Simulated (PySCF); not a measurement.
# Substituent effects on chemical shifts

Parent skeleton `[CH3:1][C:2]([NH2:3])=[S:4]`; one hydrogen on atom 3 is replaced by X. Hydrogens on one atom are averaged.

All values are calculated (PySCF 2.14.0 with density-fitted response routines): coordinates at the GFN2-xTB level, NMR shieldings at PBE0/pcSseg-1/GIAO. Non-relativistic, a single conformation, rapidly exchanging positions averaged, in vacuum.

Referencing at the same level of theory: 13C and 1H vs TMS; NH3 for 15N; 33S vs CS2.

Parent (X = H): C1 32.4, C2 210.5, N3 146.6, S4 376.1, H(C1) 2.51 ppm. Effects are Δδ = δ(X) − δ(H), positive for deshielding.

Task: Give Δδ (ppm) for X = cBu, CH3, tBu, COCH3.

Result: 
```tsv
X	SMILES	C1	C2	N3	S4	H(C1)
cBu	CC(=S)NC1CCC1	-2.7	-2.8	+43.6	-8.2	-0.12
CH3	CNC(C)=S	+1.5	-4.5	+8.6	-65.9	-0.01
tBu	CC(=S)NC(C)(C)C	+5.3	-3.7	+42.2	-19.4	+0.07
COCH3	CC(=O)NC(C)=S	+4.0	+9.6	+68.4	+155.9	+0.65
```

Task: Which position responds most, and to which substituents?

Result: S4: from -65.9 ppm with CH3 to +155.9 ppm with COCH3.

Experimental scales use liquid or dissolved standards, which lie at an offset from isolated NH3 (liquid NH3: subtract about 20 ppm). Unscaled 15N shifts of sp2 nitrogen often come out too high even then, by a few to some tens of ppm.

Timing: 5 timed runs behind this (PBE0/pcSseg-1 NMR shielding; inputs of 9 to 21 atoms) needed 5.3 to 57 s of wall time each (median 27 s), on one thread of Arm Neoverse N1 (where recorded). Some hosts were shared with other jobs.
